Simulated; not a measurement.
`BOCO` and `BO[CH2][AlH2]` differ in one atom or group.

PBE0-D4/def2-TZVP geometries, multiplicity 1. Each molecule was computed in one conformer, which needn't be the lowest.

```json
{"property": "zero-point energy (PBE0-D4/def2-TZVP) / kJ/mol", "`BOCO`": "182.3"}
{"property": "LUMO energy (PBE0/def2-TZVPP) / eV", "`BOCO`": "-0.46"}
{"property": "LUMO energy (PBE/def2-TZVPP) / eV", "`BOCO`": "-1.46"}
{"property": "HOMO–LUMO gap (ωB97M-V/def2-TZVPP) / eV", "`BOCO`": "12.44"}
{"property": "LUMO energy (B3LYP/def2-TZVPP) / eV", "`BOCO`": "-0.72"}
{"property": "HOMO–LUMO gap (PBE0/def2-TZVPP) / eV", "`BOCO`": "8.20"}
```

(1) What does the change do to each property? (Estimate.)

Answers

(1) The program gave:
| property | `BO[CH2][AlH2]` | shift |
| --- | --- | --- |
| zero-point energy (PBE0-D4/def2-TZVP) / kJ/mol | 172.8 | -9.5 |
| LUMO energy (PBE0/def2-TZVPP) / eV | -1.64 | -1.18 |
| LUMO energy (PBE/def2-TZVPP) / eV | -2.44 | -0.98 |
| HOMO–LUMO gap (ωB97M-V/def2-TZVPP) / eV | 9.93 | -2.51 |
| LUMO energy (B3LYP/def2-TZVPP) / eV | -1.87 | -1.15 |
| HOMO–LUMO gap (PBE0/def2-TZVPP) / eV | 6.10 | -2.10 |

With PBE0 the HOMO rises by 0.92 eV and the LUMO falls by 1.18 eV, so the gap narrows by about 2.10 eV. PBE moves the HOMO by 0.62 eV and ωB97M-V by 1.05 eV. The zero-point energy changes by -9.5 kJ/mol with +3 modes.

B3LYP here is the variant with VWN-RPA as its local correlation; programs differ in this.

Positive LUMOs are unbound, so they and the gaps depend on the basis.

Wall-clock times of runs on species here (9 to 10 atoms): PBE0-D4/def2-TZVPP single point (2 runs), 3.1 to 4 s each; B97M-V/def2-TZVPP single point (2 runs), 8.5 to 9 s each; PBE0-D4/def2-TZVP relaxation (2 runs), 21 to 45 s each; PBE0-D4/def2-TZVP vibrational analysis (2 runs), 2 to 2.4 min each. They ran on 2 threads of Intel Xeon Platinum 8259CL or Intel Xeon Platinum 8375C. The hosts were shared with other jobs. The program was a development build.
